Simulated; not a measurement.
Fractional charge and spin in the 6p shell of einsteinium: the spin-up occupation runs from 2 to 3 and the spin-down occupation from 2 to 3; the fullest corner is Es, [Hg] 5f(up 5.5, down 5.5) 7s2 6p(up 3, down 3). All-electron calculation, scalar-relativistic Kohn-Sham, PBE, spin-polarised, spherical densities, finite nucleus; Fermi nuclear charge, rms radius of each element as measured or else 0.836 A^(1/3) + 0.57 fm. Program: a radial shooting solver on a logarithmic mesh with Libxc functionals. Energy (eV) above the fullest corner. The planes named below are the two flat planes that join the four corners, with an edge along up + down = one added electron.

| down \ up | 2 | 2.25 | 2.5 | 2.75 | 3 |
|---|---|---|---|---|---|
| 2 | 70.162 | 58.909 | 48.371 | 38.535 | 29.387 |
| 2.25 | 58.909 | 48.418 | 38.627 | 29.522 | 21.088 |
| 2.5 | 48.371 | 38.627 | 29.567 | 21.177 | 13.439 |
| 2.75 | 38.535 | 29.522 | 21.177 | 13.482 | 6.417 |
| 3 | 29.387 | 21.088 | 13.439 | 6.417 | 0.000 |

Corners above the fullest one (they belong to Es+ and the next ion): (up 3, down 2) 29.387 eV, (up 2, down 3) 29.387 eV, (up 2, down 2) 70.162 eV. With half an added electron in each spin the energy lies 0.181 eV from the planes, and with half an added electron in spin up alone -1.403 eV. The planes are only a guide here: the flat-plane condition holds for ground states with one frontier orbital, while this shell lies below other occupied shells, so the corners above the fullest one are inner-hole states and not the ground states of those ions.

Cost: 15 timed runs behind this took 0.34 to 2.9 s of wall time each (median 0.35 s), on one thread (processor not recorded).
